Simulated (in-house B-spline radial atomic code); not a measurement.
Inner levels of meitnerium as electrons are removed. A shift is the extra binding of the orbital against the neutral atom ([Rn] 5f14 6d7 7s2). Computed with an all-electron radial atomic-structure program (B-spline basis): non-relativistic Hartree-Fock, average of the configuration, point nuclei.

For ions that NIST doesn't list, the configuration is carried over from the isoelectronic series.

This level leaves out relativity, spin-orbit splitting included, which matters for heavy ions.

```json
{"ion": "Mt", "configuration": "[Rn] 5f14 6d7 7s2", "shift of 6p (eV)": "0", "shift of 2s (eV)": "0", "shift of 4d (eV)": "0", "radius of 6p (bohr)": "1.372", "radius of 2s (bohr)": "0.057618", "radius of 4d (bohr)": "0.28133", "Σ<r²> (bohr²)": "96.558", "change of density at nucleus (bohr⁻³)": "-"}
{"ion": "Mt+", "configuration": "[Rn] 5f14 6d6 7s2", "shift of 6p (eV)": "10.133", "shift of 2s (eV)": "10.972", "shift of 4d (eV)": "10.909", "radius of 6p (bohr)": "1.3607", "radius of 2s (bohr)": "0.057618", "radius of 4d (bohr)": "0.28133", "Σ<r²> (bohr²)": "81.491", "change of density at nucleus (bohr⁻³)": "17.604"}
{"ion": "Mt2+", "configuration": "[Rn] 5f14 6d5 7s2", "shift of 6p (eV)": "21.491", "shift of 2s (eV)": "23.444", "shift of 4d (eV)": "23.286", "radius of 6p (bohr)": "1.3483", "radius of 2s (bohr)": "0.057618", "radius of 4d (bohr)": "0.28133", "Σ<r²> (bohr²)": "71.977", "change of density at nucleus (bohr⁻³)": "35.391"}
{"ion": "Mt3+", "configuration": "[Rn] 5f14 6d5 7s1", "shift of 6p (eV)": "?", "shift of 2s (eV)": "?", "shift of 4d (eV)": "?", "radius of 6p (bohr)": "?", "radius of 2s (bohr)": "?", "radius of 4d (bohr)": "?", "Σ<r²> (bohr²)": "?", "change of density at nucleus (bohr⁻³)": "?"}
{"ion": "Mt4+", "configuration": "[Rn] 5f14 6d5", "shift of 6p (eV)": "39.93", "shift of 2s (eV)": "42.289", "shift of 4d (eV)": "42.123", "radius of 6p (bohr)": "1.3413", "radius of 2s (bohr)": "0.057618", "radius of 4d (bohr)": "0.28133", "Σ<r²> (bohr²)": "50.512", "change of density at nucleus (bohr⁻³)": "-16.597"}
{"ion": "Mt5+", "configuration": "[Rn] 5f14 6d4", "shift of 6p (eV)": "53.499", "shift of 2s (eV)": "57.517", "shift of 4d (eV)": "57.195", "radius of 6p (bohr)": "1.327", "radius of 2s (bohr)": "0.057618", "radius of 4d (bohr)": "0.28132", "Σ<r²> (bohr²)": "46.287", "change of density at nucleus (bohr⁻³)": "-8.917"}
{"ion": "Mt6+", "configuration": "[Rn] 5f14 6d3", "shift of 6p (eV)": "67.624", "shift of 2s (eV)": "73.608", "shift of 4d (eV)": "73.086", "radius of 6p (bohr)": "1.3126", "radius of 2s (bohr)": "0.057618", "radius of 4d (bohr)": "0.28132", "Σ<r²> (bohr²)": "42.517", "change of density at nucleus (bohr⁻³)": "-"}
{"ion": "Mt7+", "configuration": "[Rn] 5f14 6d2", "shift of 6p (eV)": "82.251", "shift of 2s (eV)": "90.501", "shift of 4d (eV)": "89.732", "radius of 6p (bohr)": "1.2984", "radius of 2s (bohr)": "0.057617", "radius of 4d (bohr)": "0.28132", "Σ<r²> (bohr²)": "39.102", "change of density at nucleus (bohr⁻³)": "9.34"}
{"ion": "Mt8+", "configuration": "[Rn] 5f14 6d1", "shift of 6p (eV)": "97.338", "shift of 2s (eV)": "108.15", "shift of 4d (eV)": "107.09", "radius of 6p (bohr)": "1.2843", "radius of 2s (bohr)": "0.057617", "radius of 4d (bohr)": "0.28131", "Σ<r²> (bohr²)": "35.975", "change of density at nucleus (bohr⁻³)": "19.82"}
{"ion": "Mt9+", "configuration": "[Rn] 5f14", "shift of 6p (eV)": "112.85", "shift of 2s (eV)": "126.52", "shift of 4d (eV)": "125.11", "radius of 6p (bohr)": "1.2705", "radius of 2s (bohr)": "0.057617", "radius of 4d (bohr)": "0.28131", "Σ<r²> (bohr²)": "33.086", "change of density at nucleus (bohr⁻³)": "31.128"}
{"ion": "Mt10+", "configuration": "[Rn] 5f13", "shift of 6p (eV)": "133.06", "shift of 2s (eV)": "156.78", "shift of 4d (eV)": "155", "radius of 6p (bohr)": "1.243", "radius of 2s (bohr)": "0.057618", "radius of 4d (bohr)": "0.28123", "Σ<r²> (bohr²)": "31.598", "change of density at nucleus (bohr⁻³)": "64.811"}
{"ion": "Mt11+", "configuration": "[Rn] 5f12", "shift of 6p (eV)": "153.82", "shift of 2s (eV)": "188.13", "shift of 4d (eV)": "185.87", "radius of 6p (bohr)": "1.2175", "radius of 2s (bohr)": "0.057618", "radius of 4d (bohr)": "0.28115", "Σ<r²> (bohr²)": "30.214", "change of density at nucleus (bohr⁻³)": "99.793"}
{"ion": "Mt12+", "configuration": "[Rn] 5f11", "shift of 6p (eV)": "175.1", "shift of 2s (eV)": "220.54", "shift of 4d (eV)": "217.69", "radius of 6p (bohr)": "1.1939", "radius of 2s (bohr)": "0.057619", "radius of 4d (bohr)": "0.28106", "Σ<r²> (bohr²)": "28.923", "change of density at nucleus (bohr⁻³)": "136.08"}
{"ion": "Mt13+", "configuration": "[Rn] 5f10", "shift of 6p (eV)": "196.9", "shift of 2s (eV)": "253.98", "shift of 4d (eV)": "250.43", "radius of 6p (bohr)": "1.1718", "radius of 2s (bohr)": "0.057619", "radius of 4d (bohr)": "0.28096", "Σ<r²> (bohr²)": "27.71", "change of density at nucleus (bohr⁻³)": "173.63"}
{"ion": "Mt14+", "configuration": "[Rn] 5f9", "shift of 6p (eV)": "?", "shift of 2s (eV)": "?", "shift of 4d (eV)": "?", "radius of 6p (bohr)": "?", "radius of 2s (bohr)": "?", "radius of 4d (bohr)": "?", "Σ<r²> (bohr²)": "?", "change of density at nucleus (bohr⁻³)": "?"}
{"ion": "Mt15+", "configuration": "[Rn] 5f8", "shift of 6p (eV)": "?", "shift of 2s (eV)": "?", "shift of 4d (eV)": "?", "radius of 6p (bohr)": "?", "radius of 2s (bohr)": "?", "radius of 4d (bohr)": "?", "Σ<r²> (bohr²)": "?", "change of density at nucleus (bohr⁻³)": "?"}
{"ion": "Mt16+", "configuration": "[Rn] 5f7", "shift of 6p (eV)": "265.17", "shift of 2s (eV)": "360.34", "shift of 4d (eV)": "353.93", "radius of 6p (bohr)": "1.1132", "radius of 2s (bohr)": "0.057621", "radius of 4d (bohr)": "0.28059", "Σ<r²> (bohr²)": "24.469", "change of density at nucleus (bohr⁻³)": "293.96"}
```

Fill in the row of Mt3+.

shift of 6p (eV): 30.386; shift of 2s (eV): 32.501; shift of 4d (eV): 32.342; radius of 6p (bohr): 1.3452; radius of 2s (bohr): 0.057618; radius of 4d (bohr): 0.28133; Σ<r²> (bohr²): 60.338; change of density at nucleus (bohr⁻³): 12.735.

Fill in the row of Mt14+.

shift of 6p (eV): 219.18; shift of 2s (eV): 288.44; shift of 4d (eV): 284.07; radius of 6p (bohr): 1.1511; radius of 2s (bohr): 0.05762; radius of 4d (bohr): 0.28085; Σ<r²> (bohr²): 26.569; change of density at nucleus (bohr⁻³): 212.47.

Fill in the row of Mt15+.

shift of 6p (eV): 241.94; shift of 2s (eV): 323.9; shift of 4d (eV): 318.58; radius of 6p (bohr): 1.1316; radius of 2s (bohr): 0.05762; radius of 4d (bohr): 0.28073; Σ<r²> (bohr²): 25.491; change of density at nucleus (bohr⁻³): 252.59.

Cost: 17 timed runs behind this needed 0.09 to 0.32 s of wall time each (median 0.15 s), on one thread (processor not recorded).
